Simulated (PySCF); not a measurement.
An EPR job, as run on `C[Si@@H]1[CH]CC[Si@H]1P` [radical].

The calculation used UKS B3LYP, pcH-1 on C H P Si, non-relativistic, mean-field spin-orbit, GIAO in PySCF.

Input of the driver that calls PySCF (job settings, then Cartesian coordinates in Å):

```
{"job": {"kind": "epr", "basis": "pcH-1"}, "charge": 0, "multiplicity": 2}
C     -2.5404    -0.5648     1.0303
Si    -0.9598     0.4722     0.7676
C     -0.7681     1.0618    -0.9810
C      0.4069     0.6109    -1.7674
C      0.9696    -0.7356    -1.3074
Si     0.9907    -0.8048     0.6138
P      2.9590     0.0470     1.2898
H     -2.6016    -0.9374     2.0478
H     -3.4260     0.0344     0.8438
H     -2.5702    -1.4190     0.3613
H     -1.0125     1.5868     1.7385
H     -1.3475     1.8622    -1.4182
H      1.2002     1.3698    -1.6728
H      0.1575     0.5788    -2.8351
H      1.9517    -0.8947    -1.7512
H      0.3213    -1.5317    -1.6741
H      1.0548    -2.2186     1.0285
H      2.5910     0.1255     2.6192
H      2.6135     1.3665     1.0593
```

The self-consistent field part of the output:

```
UKS, coarse grid
  cycle   1  E = -1079.92757739  |g| = 3.98e-01
  cycle   2  E = -1079.88265902  |g| = 4.75e-01
  cycle   3  E = -1080.00121996  |g| = 5.22e-02
  cycle   4  E = -1080.00251278  |g| = 2.37e-02
  cycle   5  E = -1080.00281751  |g| = 6.86e-03
  cycle   6  E = -1080.00284461  |g| = 2.28e-03
  cycle   7  E = -1080.00284791  |g| = 8.73e-04
UKS, final grid
  cycle   1  E = -1080.00281344  |g| = 9.44e-04
  cycle   2  E = -1080.00281308  |g| = 1.27e-03
  cycle   3  E = -1080.00281396  |g| = 1.09e-04
  cycle   4  E = -1080.00281396  |g| = 4.84e-05
  cycle   5  E = -1080.00281397  |g| = 1.71e-05
E = -1080.00281397 Eh   <S^2> = 0.7537 (exact 0.7500)
```

What follows in the output?

```
g shifts (ppm)      1          2          3
  rmc          -128       -128       -128
  gc              2         25         21
  oz_so         187        419        735
  total          61        316        629
hyperfine (MHz)  atom isotope    a_iso     a_fc   dipolar eigenvalues
    0   13C      39.33      39.33     -3.50     -3.24      6.74
    1  29Si      43.48      43.56     -2.12     -0.58      2.70
    2   13C      86.77      86.87    -73.35    -72.29    145.64
    3   13C     -29.80     -29.82     -2.90      0.77      2.13
    4   13C      12.09      12.09     -1.45     -1.10      2.55
    5  29Si       3.90       3.90     -0.50     -0.35      0.86
    6   31P       0.71       0.71     -0.64     -0.06      0.70
    7    1H       5.63       5.63     -2.28     -1.19      3.47
    8    1H      -1.94      -1.94     -2.86     -1.20      4.06
    9    1H      -2.26      -2.26     -3.37     -1.14      4.51
   10    1H      48.96      48.96     -3.26     -1.73      4.99
   11    1H     -53.65     -53.66    -34.84     -0.81     35.66
   12    1H     157.65     157.65     -6.06     -2.46      8.52
   13    1H      63.63      63.63     -4.76     -4.07      8.83
   14    1H      -0.17      -0.17     -1.96     -1.46      3.42
   15    1H      -2.37      -2.37     -3.07     -2.41      5.48
   16    1H       2.39       2.39     -0.96     -0.85      1.81
   17    1H      -0.11      -0.11     -0.61     -0.55      1.17
   18    1H      -0.13      -0.13     -1.31     -1.10      2.41
```

Atoms in this output count from 0. The g shifts stand along the tensor's principal axes 1 to 3: rmc is the relativistic mass correction, gc the gauge correction, oz_so the orbital-Zeeman/spin–orbit term. a_fc is the Fermi-contact part of a_iso, which also holds a spin–orbit part where one was computed. The run used 325 basis functions and 12 SCF iterations in all.

On an Arm Neoverse V1 with one thread, shared host with 32 logical CPUs at a one-minute load of 13, this took 2.3 min (grids of density and orbitals included) and 1.2 GiB of memory at its peak.

Where does the spin sit (Mulliken spin populations, atoms from 0)?

2 C +0.98, 3 C -0.08, 12 H +0.06, 11 H -0.04, 0 C +0.03, 10 H +0.03, 13 H +0.02, 1 Si -0.02. Over all atoms they add up to 1.

Isolated species at its GFN2-xTB geometry (one conformer only).
Labels such as C1 count atoms from 1, the log's own numbers from 0.
